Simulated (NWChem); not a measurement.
```json
[
 {"": "A", "SMILES": "C1COCC[N]1", "formula": "C4H8NO, doublet", "geometry optimised at": "PBE0/def2-SVP, spin-unrestricted"},
 {"": "B", "SMILES": "c1c[c]n[nH]1", "formula": "C3H3N2, doublet", "geometry optimised at": "PBE-D3(BJ)/def2-SVP, spin-unrestricted"},
 {"": "C", "SMILES": "[CH]1CCOC1", "formula": "C4H7O, doublet", "geometry optimised at": "PBE0/def2-SVP, spin-unrestricted"},
 {"": "D", "SMILES": "Cl[SiH][Si](Cl)(Cl)Cl", "formula": "Si2HCl4, doublet", "geometry optimised at": "PBE0/def2-SVP, spin-unrestricted"}
]
```

Task: Rank by dipole moment, lowest first, as NWChem gives it at B3LYP/def2-SVP. Flexible species stand in one conformer each, which need not be the lowest.

Result: A (0.27 D), D (1.15 D), C (1.48 D), B (3.16 D)
